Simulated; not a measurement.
The numbers below are computed, except where a source is named.
The calcium ion Ca3+, 17 electrons, occupied as [Ne] 3s2 3p4 4p1 (not the ground configuration). Code: a radial shooting solver on a logarithmic mesh with Libxc functionals. Model: non-relativistic Kohn-Sham, PW91, spin-polarised, spherical densities, point nucleus; open shells are filled with parallel spins first.

Local quantities along the radius. ELF = 1/(1 + alpha^2) is the electron localisation function; alpha = (tau - tau_W)/tau_unif compares the Pauli kinetic energy density with that of the uniform gas (summed over spins).

```
   r/bohr * ELF (the largest magnitude, 1, reaches the edge; | marks zero)
 0.003712 |                                                      *
 0.004834 |                                                      *
 0.006294 |                                                      *
  0.00813 |                                                      *
  0.01059 |                                                      *
  0.01379 |                                                      *
  0.01781 |                                                      *
  0.02319 |                                                      *
  0.03019 |                                                      *
  0.03932 |                                                      *
  0.05079 |                                                     *
  0.06613 |                                                *
  0.08611 |                               *
   0.1121 |               *
   0.1448 |               *
   0.1886 |                              *
   0.2456 |                                           *
   0.3198 |                                              *
   0.4131 |                                       *
   0.5379 |          *
   0.7004 |         *
   0.9047 |                                       *
    1.178 |                                               *
    1.534 |                                   *
    1.997 |    *
     2.58 |      *
     3.36 |                     *
    4.375 |             *
    5.697 | *
    7.358 *
```

On this mesh the ELF has minima near r = 0.13, 0.61, 2.3 bohr, which separate the shells, and maxima near 0.32 (0.85), 1.2 (0.87), 3.4 (0.41).

Time and hardware: the calculation behind this took 0.2 s on one thread (processor not recorded).
